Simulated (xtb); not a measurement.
xtb input (GFN2-xTB):

```bash
xtb mol.xyz --gfn 2 --sp --chrg 0 --uhf 1
```
mol.xyz:
```
19

C      1.89544576    -0.71084597    -0.76156033
C      1.19551772     0.65636782    -0.61573374
C     -0.03363174     0.62442671     0.23195955
C      0.11314075     0.55209630     1.71400645
C     -1.37058373     0.34430894    -0.37346568
C     -1.83376190    -1.11993413    -0.23473310
H      2.17427819    -1.11302371     0.21408419
H      2.80445185    -0.62047251    -1.36051361
H      1.24194456    -1.43663787    -1.24804494
H      1.91692186     1.36172873    -0.18708954
H      0.94674874     1.02866343    -1.61420053
H      0.95713903     1.15352260     2.06298984
H      0.29509526    -0.47332882     2.07141319
H     -0.78916006     0.90002156     2.22452659
H     -1.35975169     0.61255806    -1.43365822
H     -2.12725957     0.98073184     0.10301448
H     -1.14595524    -1.79996674    -0.73966704
H     -1.88512894    -1.41595303     0.81451501
H     -2.82608513    -1.25636162    -0.67020851
```

Output:

```
-----------------------------------------------------------
     |                   =====================                   |
     |                           x T B                           |
     |                   =====================                   |
     |                         S. Grimme                         |
     |          Mulliken Center for Theoretical Chemistry        |
     |                    University of Bonn                     |
      -----------------------------------------------------------

   xtb is free software: you can redistribute it and/or modify it under
   the terms of the GNU Lesser General Public License as published by
   the Free Software Foundation, either version 3 of the License, or
   (at your option) any later version.

   xtb is distributed in the hope that it will be useful,
   but WITHOUT ANY WARRANTY; without even the implied warranty of
   MERCHANTABILITY or FITNESS FOR A PARTICULAR PURPOSE.  See the
   GNU Lesser General Public License for more details.

   Cite this work as:
   * C. Bannwarth, E. Caldeweyher, S. Ehlert, A. Hansen, P. Pracht,
     J. Seibert, S. Spicher, S. Grimme, WIREs Comput. Mol. Sci., 2020, 11,
     e01493. DOI: 10.1002/wcms.1493

   for GFN2-xTB:
   * C. Bannwarth, S. Ehlert and S. Grimme., J. Chem. Theory Comput., 2019,
     15, 1652-1671. DOI: 10.1021/acs.jctc.8b01176
   for GFN1-xTB:
   * S. Grimme, C. Bannwarth, P. Shushkov, J. Chem. Theory Comput., 2017,
     13, 1989-2009. DOI: 10.1021/acs.jctc.7b00118
   for GFN0-xTB:
   * P. Pracht, E. Caldeweyher, S. Ehlert, S. Grimme, ChemRxiv, 2019, preprint.
     DOI: 10.26434/chemrxiv.8326202.v1
   for GFN-FF:
   * S. Spicher and S. Grimme, Angew. Chem. Int. Ed., 2020, 59, 15665-15673.
     DOI: 10.1002/anie.202004239

   for ALPB and GBSA implicit solvation:
   * S. Ehlert, M. Stahn, S. Spicher, S. Grimme, J. Chem. Theory Comput.,
     2021, 17, 4250-4261. DOI: 10.1021/acs.jctc.1c00471

   for ddCOSMO and CPCM-X implicit solvation:
   * M. Stahn, S. Ehlert, S. Grimme, J. Phys. Chem. A,
     2023, XX, XXXX-XXXX. DOI: 10.1021/acs.jpca.3c04382

   for DFT-D4:
   * E. Caldeweyher, C. Bannwarth and S. Grimme, J. Chem. Phys., 2017,
     147, 034112. DOI: 10.1063/1.4993215
   * E. Caldeweyher, S. Ehlert, A. Hansen, H. Neugebauer, S. Spicher,
     C. Bannwarth and S. Grimme, J. Chem. Phys., 2019, 150, 154122.
     DOI: 10.1063/1.5090222
   * E. Caldeweyher, J.-M. Mewes, S. Ehlert and S. Grimme, Phys. Chem. Chem. Phys.
     2020, 22, 8499-8512. DOI: 10.1039/D0CP00502A

   for sTDA-xTB:
   * S. Grimme and C. Bannwarth, J. Chem. Phys., 2016, 145, 054103.
     DOI: 10.1063/1.4959605

   in the mass-spec context:
   * V. Asgeirsson, C. Bauer and S. Grimme, Chem. Sci., 2017, 8, 4879.
[...]
       ...           ...                  ...                  ...
         7        2.0000           -0.5038948             -13.7117
         8        2.0000           -0.5002414             -13.6123
         9        2.0000           -0.4860865             -13.2271
        10        2.0000           -0.4797658             -13.0551
        11        2.0000           -0.4651253             -12.6567
        12        2.0000           -0.4635204             -12.6130
        13        2.0000           -0.4618790             -12.5684
        14        2.0000           -0.4489960             -12.2178
        15        2.0000           -0.4460018             -12.1363
        16        2.0000           -0.4280118             -11.6468
        17        2.0000           -0.4190449             -11.4028
        18        2.0000           -0.4136173             -11.2551
        19        1.0000           -0.2803125              -7.6277 (HOMO)
        20                          0.0871092               2.3704 (LUMO)
        21                          0.1144386               3.1140
        22                          0.1181035               3.2138
        23                          0.1316460               3.5823
        24                          0.1325129               3.6059
        25                          0.1542483               4.1973
        26                          0.1683706               4.5816
        27                          0.1843918               5.0176
        28                          0.1853377               5.0433
        29                          0.2012054               5.4751
        30                          0.2131722               5.8007
       ...                                ...                  ...
        37                          0.3603831               9.8065
      -------------------------------------------------------------
                  HL-Gap            0.3674217 Eh            9.9981 eV
             Fermi-level           -0.2217833 Eh           -6.0350 eV

     #   Z          covCN         q      C6AA      α(0)
     1   6 C        3.748    -0.094    22.369     6.746
     2   6 C        3.800    -0.052    21.499     6.602
     3   6 C        2.936    -0.037    28.918     8.819
     4   6 C        3.751    -0.098    22.425     6.753
     5   6 C        3.800    -0.051    21.497     6.601
     6   6 C        3.748    -0.095    22.379     6.747
     7   1 H        0.924     0.033     2.544     2.494
     8   1 H        0.924     0.030     2.584     2.514
     9   1 H        0.924     0.032     2.561     2.502
    10   1 H        0.924     0.032     2.560     2.502
    11   1 H        0.924     0.030     2.583     2.514
    12   1 H        0.924     0.035     2.516     2.480
    13   1 H        0.923     0.041     2.432     2.439
    14   1 H        0.924     0.035     2.514     2.480
    15   1 H        0.924     0.030     2.585     2.514
    16   1 H        0.924     0.033     2.547     2.496
    17   1 H        0.924     0.032     2.562     2.503
    18   1 H        0.924     0.034     2.536     2.490
    19   1 H        0.924     0.030     2.588     2.516

 Mol. C6AA /au·bohr⁶  :       2451.724839
 Mol. C8AA /au·bohr⁸  :      51491.165352
 Mol. α(0) /au        :         74.713080

Wiberg/Mayer (AO) data.
largest (>0.10) Wiberg bond orders for each atom

 ---------------------------------------------------------------------------
     #   Z sym  total        # sym  WBO       # sym  WBO       # sym  WBO
 ---------------------------------------------------------------------------
     1   6 C    3.994 --     7 H    0.989     9 H    0.988     8 H    0.986
                             2 C    0.977
     2   6 C    3.997 --     3 C    1.050     1 C    0.977    11 H    0.972
                            10 H    0.966
     3   6 C    3.356 --     4 C    1.063     2 C    1.050     5 C    1.050
     4   6 C    3.997 --     3 C    1.063    14 H    0.978    12 H    0.976
                            13 H    0.946
     5   6 C    3.997 --     3 C    1.050     6 C    0.979    15 H    0.975
                            16 H    0.961
     6   6 C    3.994 --    18 H    0.988    17 H    0.988    19 H    0.986
                             5 C    0.979
     7   1 H    0.999 --     1 C    0.989
     8   1 H    0.999 --     1 C    0.986
     9   1 H    0.999 --     1 C    0.988
    10   1 H    0.999 --     2 C    0.966
    11   1 H    0.999 --     2 C    0.972
    12   1 H    0.999 --     4 C    0.976
    13   1 H    0.996 --     4 C    0.946
    14   1 H    0.999 --     4 C    0.978
    15   1 H    0.999 --     5 C    0.975
    16   1 H    0.998 --     5 C    0.961
    17   1 H    0.999 --     6 C    0.988
    18   1 H    0.999 --     6 C    0.988
    19   1 H    0.999 --     6 C    0.986
 ---------------------------------------------------------------------------

Topologies differ in total number of bonds
Writing topology from bond orders to xtbtopo.mol

molecular dipole:
                 x           y           z       tot (Debye)
Note: The following floating-point exceptions are signalling: IEEE_UNDERFLOW_FLAG IEEE_DENORMAL
normal termination of xtb
 q only:        0.006      -0.039       0.040
   full:        0.016      -0.124       0.060       0.353
molecular quadrupole (traceless):
                xx          xy          yy          xz          yz          zz
 q only:        0.169       0.052      -0.386      -0.012      -0.059       0.218
  q+dip:        0.787       0.232      -1.832       0.038      -0.099       1.044
   full:        0.529       0.149      -1.185       0.008      -0.079       0.656

           -------------------------------------------------
          | TOTAL ENERGY              -19.408589157821 Eh   |
          | GRADIENT NORM               0.012918179922 Eh/α |
          | HOMO-LUMO GAP               9.998052550874 eV   |
           -------------------------------------------------

------------------------------------------------------------------------
------------------------------------------------------------------------
 total:
 SCF:
```
